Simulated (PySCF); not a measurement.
Geometry:
```csv
atom,x (Å),y (Å),z (Å)
C1,-3.023,-0.858,0.146
O2,-1.735,-0.276,-0.030
C3,-1.692,0.931,-0.594
O4,-2.677,1.530,-0.950
Si5,0.080,1.611,-0.833
O6,1.000,0.567,0.056
C7,2.335,0.617,0.077
C8,2.934,-0.415,0.985
O9,2.949,1.423,-0.565
H10,-3.517,-0.973,-0.820
H11,-2.863,-1.826,0.613
H12,-3.640,-0.219,0.781
H13,0.437,1.553,-2.245
H14,0.176,2.959,-0.286
H15,2.926,-0.025,2.002
H16,3.962,-0.613,0.694
H17,2.340,-1.324,0.961
```

Geometry: GFN2-xTB; GIAO shifts from PySCF, gas phase, non-relativistic, averaged over equivalent atoms.

At PBE0/pcSseg-1 (200 basis functions, of the order of 2 core-minutes):
```tsv
atoms	δ (ppm)
C3	187.1
C7	176.5
C1	52.9
C8	23.7
O4	518.1
O9	471.4
O2	224.2
O6	198.5
Si5	-52.2
H13/H14	4.92
H10/H11/H12	3.98
H15/H16/H17	2.21
```

References, each an isolated molecule treated in the same way: 13C (186.93 ppm), 29Si (349.16 ppm), 1H (31.72 ppm) against TMS; 17O (336.08 ppm) against H2O.

**Question.** Predict the values at PBE0/6-311G** on the same geometry.

**Answer.** 
| atoms | δ at PBE0/6-311G** | change |
| --- | --- | --- |
| C3 | 183.8 | -3.3 |
| C7 | 173.4 | -3.1 |
| C1 | 52.2 | -0.7 |
| C8 | 23.1 | -0.6 |
| O4 | 519.1 | +1.0 |
| O9 | 469.7 | -1.7 |
| O2 | 227.3 | +3.1 |
| O6 | 199.0 | +0.5 |
| Si5 | -48.6 | +3.6 |
| H13/H14 | 5.20 | +0.28 |
| H10/H11/H12 | 3.98 | +0.00 |
| H15/H16/H17 | 2.12 | -0.09 |

δ = σ(ref) − σ, references computed at the same level: 13C (190.38 ppm), 29Si (353.34 ppm), 1H (32.08 ppm) vs TMS; 17O (343.32 ppm) vs H2O.

The largest change is at Si5 (silicon bonded to C, O, 2 H). Cost: 218 basis functions, of the order of 100 core-seconds. The order of the carbon signals is the same at both levels.

Unscaled 17O shifts of doubly bonded oxygen tend to come out too high, by tens of ppm or more. Experimental scales use liquid or dissolved standards, which lie at an offset from isolated H2O (liquid H2O: subtract about 36 ppm).
